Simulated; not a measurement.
Problem. Name a neutral molecule of C, Cl, N, Si and H with HOMO–LUMO gap (B3LYP/def2-TZVPP) between 7.75 and 8.05 eV and HOMO–LUMO gap (PBE/def2-TZVPP) between 5.90 and 6.20 eV (PBE0-D4/def2-TZVP geometry).

Solution. `C[Si](C)(N)Cl` (7.83 eV, 6.18 eV); `N#C[SiH2]Cl` (7.84 eV, 5.96 eV). Other molecules can fit too; these were computed, each in one conformer that needn't be the lowest.

B3LYP here is the variant with VWN-RPA as its local correlation; programs differ in this.

Wall-clock times of runs on species here: PBE0-D4/def2-TZVP vibrational analysis (2 runs), 52 s to 4.1 min each. They ran on 2 to 4 threads of Arm Neoverse V1 (where recorded). Some shared hosts; development build.
